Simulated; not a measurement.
Input (HF/def2-TZVP):

Input:
```yaml
crystal:
  periodic: [false, false, false]
  atoms:
    - {symbol: C, position_ang: [1.30797626, -0.11530799, -0.13642293]}
    - {symbol: C, position_ang: [0.12161185, -0.00590488, -0.01561909]}
    - {symbol: O, position_ang: [-1.16888275, 0.18455828, 0.07224284]}
    - {symbol: H, position_ang: [2.35837514, -0.21907017, -0.23917863]}
    - {symbol: H, position_ang: [-1.58484181, -0.53011876, 0.57348801]}
basis:
  gaussian:
    orbitals: def2-TZVP
hamiltonian:
  xc: {name: HF}
relax: {f_tol: 0.003, max_steps: 100}
```

Output:

```
Functional definition: HF
integrals: 0.02 GiB planned
736 factors; their error is unknown
mean field: 0.16 GiB planned
mean field evaluation 1: about -4126.7090 eV, gradient 3.0e1 eV
mean field evaluation 2: about -4128.4467 eV, gradient 1.2e1 eV
mean field evaluation 4: about -4128.7656 eV, gradient 1.5e0 eV
mean field evaluation 8: about -4128.7710 eV, gradient 1.3e-1 eV
mean field evaluation 16: about -4126.8026 eV, gradient 3.0e1 eV
mean field -4128.85267372 eV, -151.7325371224 hartree, gradient 2.2e-5 eV, S^2 0.000000; 0 other end points of the search recorded, 0 dependent functions left out
the calculation of the forces begins
reference -4128.85267372 eV, -151.7325371224 hartree; 11, 11 occupied and 94, 94 virtual orbitals, 736 factors
relax step   1: F+E_penalty+E_count = -4128.85267372 eV  Δ(F+E_penalty+E_count) = +0.000e0 eV  max|allowed force component| = 2.005e0 eV/Å  Δτ_max = 0.0000 Å  (38 SCF iters, accepted)
these checks for a lower state are left out or cut short: starts, cluster_reference, orbital_swaps, neighbouring_geometries, increment
integrals: 0.02 GiB planned
736 factors; their error is unknown
mean field: 0.16 GiB planned
mean field -4128.89284392 eV, -151.7340133500 hartree, gradient 2.7e-5 eV, S^2 0.000000; 0 other end points of the search recorded, 0 dependent functions left out
the calculation of the forces begins
reference -4128.89284392 eV, -151.7340133500 hartree; 11, 11 occupied and 94, 94 virtual orbitals, 736 factors
relax step   2: F+E_penalty+E_count = -4128.89284392 eV  Δ(F+E_penalty+E_count) = -4.017e-2 eV  max|allowed force component| = 4.625e-1 eV/Å  Δτ_max = 0.0247 Å  (34 SCF iters, accepted)
these checks for a lower state are left out or cut short: starts, cluster_reference, orbital_swaps, neighbouring_geometries, increment
integrals: 0.02 GiB planned
736 factors; their error is unknown
mean field: 0.16 GiB planned
mean field evaluation 32: about -4128.8945 eV, gradient 2.5e-5 eV
mean field -4128.89446477 eV, -151.7340729150 hartree, gradient 2.5e-5 eV, S^2 0.000000; 0 other end points of the search recorded, 0 dependent functions left out
the calculation of the forces begins
reference -4128.89446477 eV, -151.7340729150 hartree; 11, 11 occupied and 94, 94 virtual orbitals, 736 factors
relax step   3: F+E_penalty+E_count = -4128.89446477 eV  Δ(F+E_penalty+E_count) = -1.621e-3 eV  max|allowed force component| = 1.123e-1 eV/Å  Δτ_max = 0.0033 Å  (36 SCF iters, accepted)
these checks for a lower state are left out or cut short: starts, cluster_reference, orbital_swaps, neighbouring_geometries, increment
integrals: 0.02 GiB planned
736 factors; their error is unknown
mean field: 0.16 GiB planned
mean field -4128.89397241 eV, -151.7340548211 hartree, gradient 2.4e-5 eV, S^2 0.000000; 0 other end points of the search recorded, 0 dependent functions left out
the calculation of the forces begins
reference -4128.89397241 eV, -151.7340548211 hartree; 11, 11 occupied and 94, 94 virtual orbitals, 736 factors
relax step   4: F+E_penalty+E_count = -4128.89397241 eV  Δ(F+E_penalty+E_count) = +4.924e-4 eV  max|allowed force component| = 1.198e-1 eV/Å  Δτ_max = 0.0148 Å  (33 SCF iters, rejected (line search))
these checks for a lower state are left out or cut short: starts, cluster_reference, orbital_swaps, neighbouring_geometries, increment
integrals: 0.02 GiB planned
736 factors; their error is unknown
mean field: 0.16 GiB planned
mean field -4128.89507682 eV, -151.7340954076 hartree, gradient 2.5e-5 eV, S^2 0.000000; 0 other end points of the search recorded, 0 dependent functions left out
the calculation of the forces begins
reference -4128.89507682 eV, -151.7340954076 hartree; 11, 11 occupied and 94, 94 virtual orbitals, 736 factors
relax step   5: F+E_penalty+E_count = -4128.89507682 eV  Δ(F+E_penalty+E_count) = -6.121e-4 eV  max|allowed force component| = 2.624e-2 eV/Å  Δτ_max = 0.0072 Å  (35 SCF iters, accepted)
these checks for a lower state are left out or cut short: starts, cluster_reference, orbital_swaps, neighbouring_geometries, increment
integrals: 0.02 GiB planned
736 factors; their error is unknown
mean field: 0.16 GiB planned
mean field -4128.89519219 eV, -151.7340996474 hartree, gradient 2.5e-5 eV, S^2 0.000000; 0 other end points of the search recorded, 0 dependent functions left out
the calculation of the forces begins
reference -4128.89519219 eV, -151.7340996474 hartree; 11, 11 occupied and 94, 94 virtual orbitals, 736 factors
relax step   6: F+E_penalty+E_count = -4128.89519219 eV  Δ(F+E_penalty+E_count) = -1.154e-4 eV  max|allowed force component| = 1.679e-3 eV/Å  Δτ_max = 0.0036 Å  (35 SCF iters, accepted)
integrals: 0.02 GiB planned
736 factors; their error is unknown
mean field: 0.16 GiB planned
mean field evaluation 64: about -4128.8119 eV, gradient 2.4e-1 eV
mean field -4128.89519219 eV, -151.7340996474 hartree, gradient 2.5e-5 eV, S^2 0.000000; 1 other end points of the search recorded, 0 dependent functions left out
the calculation of the forces begins
reference -4128.89519219 eV, -151.7340996474 hartree; 11, 11 occupied and 94, 94 virtual orbitals, 736 factors
Total energy: -4128.89519219 eV, -151.7340996474 hartree
Atom 0 at     1.289961    -0.116945    -0.132578 Å, force    -0.000510    -0.000797     0.000566 eV/Å
Atom 1 at     0.123448     0.004376    -0.022174 Å, force     0.000859     0.000550    -0.000471 eV/Å
Atom 2 at    -1.156925     0.176273     0.075402 Å, force    -0.001455    -0.001679     0.001253 eV/Å
Atom 3 at     2.332865    -0.222954    -0.232781 Å, force     0.001318     0.000422    -0.000465 eV/Å
Atom 4 at    -1.555110    -0.526594     0.566642 Å, force    -0.000212     0.001504    -0.000883 eV/Å
Dipole moment:    -0.125257    -0.278912     0.189758 e Å
```
